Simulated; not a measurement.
Relaxation path of C3H7Se (intended: SMILES CC(C)[Se]) (flat 2D drawing taken as the geometry). Method: PBE-D3(BJ)/def2-TZVP, unrestricted.

```xyz
11

C     -1.6765     0.0531     0.0000
C     -0.0003     0.0531     0.0000
C      1.6760     0.0531     0.0000
Se    -0.0003    -1.6232     0.0000
H     -2.7639     0.0531     0.0000
H     -1.6765     1.1413     0.0000
H     -1.6765    -1.0342     0.0000
H     -0.0003     1.1472     0.0000
H      2.7664     0.0531     0.0000
H      1.6760     1.1406     0.0000
H      1.6760    -1.0370     0.0000
```
Charge 0, spin multiplicity 2.

Energy above the end point at the optimiser's evaluations (trial steps that it rejected included):

```
evaluation | kcal/mol
        1 | ############################## 269.56
        3 | ###################### 193.50
        6 | ########## 87.12
        8 | ###### 53.21
       11 | ## 16.01
       13 |  3.13
       16 |  1.22
       18 |  1.44
       21 |  1.16
       23 |  0.95
       25 |  1.01
       28 |  0.57
       30 |  0.49
       33 |  0.40
       35 |  0.33
       38 |  1.94
       40 |  0.23
       43 |  0.39
       45 |  0.16
       48 |  0.12
       50 |  0.23
       52 |  0.08
       55 |  0.17
       57 |  0.04
       60 |  0.02
       62 |  0.01
       65 |  0.00
       67 |  0.00
       70 |  0.00
       72 |  0.00
```

Distances along the way (Å):

```
evaluation  H8–H10  C1–H7  C2–C3  Se4–H7
----------  ------  -----  -----  ------
1             1.68   1.09   1.68    1.78
15            2.65   2.86   3.90    1.48
29            2.82   2.88   3.85    1.49
43            2.89   2.89   3.59    1.48
57            2.82   2.89   3.63    1.49
72            2.83   2.88   3.67    1.49
```

Outcome: it ends as a complex of C2H4Se + CH3 (closest contact H8···H10 2.8 Å); minimum of the loosely bound pieces (point group C1). The run left the plane of its flat start without a push: numerical noise or an electronic solution of lower symmetry broke it. Which piece holds the spin is not read from the run. Distances between the pieces and their soft modes are only loosely converged. Another start of this set ends 50.3 kcal/mol lower at this level (the intended structure, SMILES CC(C)[Se]; point group C1). <S²> = 0.75.
